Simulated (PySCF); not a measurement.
## Vertical excitation energies

Species: Ga(SMe2)Et3, C₈H₂₁GaS.
SMILES: `C[CH2][Ga]([CH2]C)([CH2]C)<-[S](C)C`

Theory: TDDFT PBE0/def2-SVPD, vertical, gas phase, core orbitals frozen in the response (PySCF). Isolated species at its PBE0-D3(BJ)/def2-SVP geometry (one conformer only). Relativistic effects, spin–orbit coupling among them, are left out although an element past zinc is present.

```csv
state,E (eV),λ (nm),ν̃ (cm⁻¹),f,"main configurations (H = HOMO, L = LUMO)"
S1,5.56,223.0,44840,0.0063,"H→L+1 (33%), H→L (31%), H-1→L+1 (21%)"
S2,5.57,222.6,44920,0.0045,"H→L+1 (48%), H-1→L+1 (48%)"
S3,5.63,220.0,45450,0.0096,"H→L (55%), H-1→L+1 (17%), H→L+2 (11%)"
S4,5.71,217.2,46040,0.014,"H-1→L (74%), H-1→L+1 (12%)"
S5,5.84,212.2,47140,0.0056,"H→L+2 (80%), H→L (11%)"
S6,5.91,209.9,47650,0.0079,H-1→L+2 (86%)
S7,6.05,204.9,48800,0.0001,H-2→L+1 (82%)
S8,6.17,201.1,49730,0.0006,H-1→L+3 (91%)
S9,6.19,200.2,49950,0.010,H→L+3 (93%)
S10,6.43,192.8,51870,0.015,"H-2→L (81%), H-2→L+1 (8%)"
S11,6.73,184.3,54260,0.0050,H→L+4 (76%)
S12,6.75,183.6,54460,0.0087,"H→L+5 (44%), H→L+7 (22%), H-1→L+4 (13%)"
S13,6.76,183.4,54540,0.0048,"H-1→L+4 (38%), H→L+7 (18%), H-1→L+7 (14%)"
S14,6.85,180.9,55280,0.0044,"H-1→L+5 (33%), H-1→L+4 (22%), H-1→L+6 (14%)"
S15,6.87,180.5,55410,0.016,"H-2→L+2 (39%), H→L+6 (18%), H-1→L+4 (13%)"
```

Triplets, Tamm–Dancoff:

```csv
state,E (eV),λ (nm),"main configurations (H = HOMO, L = LUMO)"
T1,5.47,226.8,"H→L (45%), H-1→L+1 (32%), H-1→L (10%)"
T2,5.50,225.6,"H→L+1 (70%), H-1→L+1 (13%)"
T3,5.55,223.4,"H-1→L+1 (30%), H→L (24%), H→L+2 (20%)"
T4,5.59,221.8,"H-2→L+1 (54%), H-1→L (15%), H-1→L+1 (10%)"
```

The lowest singlet comes at 223 nm (536 kJ/mol) in the ultraviolet; it is weak; its leading configuration is HOMO→LUMO+1 (33%). The largest oscillator strength of a single state is 0.016. S1/S2 lie within about 0.01 eV of each other. Löwdin shares by element: HOMO carbon 49% or more, gallium 18% (atoms not listed hold the other 34%); LUMO (one of a set within 0.03 eV) sulfur 22%, gallium 16%, carbon 10% or more, hydrogen 8% or more (atoms not listed hold the other 44%). Of the 15 states listed, 4 reach f = 0.01 and 1 stays under 0.0005. Orbital energies (eV): HOMO-3 -8.90, HOMO-2 -7.34, HOMO-1 -6.40, HOMO -6.36, LUMO 0.13, LUMO+1 0.15, LUMO+2 0.50. The oscillator strengths of these states sum to 0.113; summed over the whole spectrum of an exact calculation they would give the number of electrons, 116 (Thomas–Reiche–Kuhn). Only the lowest 15 singlets were computed, as vertical energies without vibronic structure.

Hardware: Intel Xeon 6975P-C, 2 threads, no GPU (shared host). Cost: 1.9 min wall, 4.1 min CPU (grids of density and orbitals included), 3.0 GiB resident at most.


